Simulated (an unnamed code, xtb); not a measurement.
One start relaxed at several levels (xtb for GFN2-xTB, else the unnamed code in def2-TZVP; the unnamed code runs unrestricted): [trisilylamine]+ (intended: bonds 9 H–Si, 3 N–Si), torsions set: Si1-N2-Si3-H8 = 60 deg, Si1-N2-Si4-H11 = 90 deg.

```xyz
13

Si    -1.4391     0.8025     0.5575
N     -0.0801    -0.0670    -0.1064
Si     0.4293    -1.5584     0.6424
Si     0.9961     0.7448    -1.2141
H     -2.4272    -0.1867     0.9816
H     -1.0260     1.6225     1.7009
H     -1.9740     1.6544    -0.5023
H     -0.6980    -2.4860     0.5822
H      1.5658    -2.0667    -0.1224
H      0.8220    -1.3344     2.0373
H      2.0939     1.3961    -0.4924
H      1.5268    -0.2642    -2.1280
H      0.2102     1.7424    -1.9364
```
Charge +1, spin multiplicity 2.

Bonds are judged by distance (1.2 times the sum of covalent radii, 1.32 for bridging hydrogen, 1.5 where pieces are held stiffly; atoms across a flat four-ring of two O, N, S or halogen bridges, and doubly bridged s-block atoms, are not joined).

The multiplicity alone is fixed; the levels may sit in different spatial states.

```
level     first stationary point  lowering from it (kcal/mol)  final structure  point group  N–Si bonds (Å)  Si–H bonds (Å)  lowest mode (cm⁻¹)  rough cost (core-s, shared machine)
--------  ----------------------  ---------------------------  ---------------  -----------  --------------  --------------  ------------------  -----------------------------------
GFN2-xTB                 minimum                          0.0       same bonds          C3h           1.777  1.456 to 1.467                  56                                    -
PBE                      minimum                          0.0       same bonds          C3h           1.808  1.484 to 1.496                  66                                  500
PBE0                     minimum                          0.0       same bonds          C3h             ___             ___                  68                                  800
```

**Question.** Estimate the withheld PBE0 entries.

**Answer.** 
- PBE0, N–Si bonds (Å): 1.811
- PBE0, Si–H bonds (Å): 1.475 to 1.482

GFN2-xTB: This xTB method has no spin polarisation; the multiplicity only sets the occupations.
PBE: At the end point <S²> = 0.75.
PBE0: At the end point <S²> = 0.76.
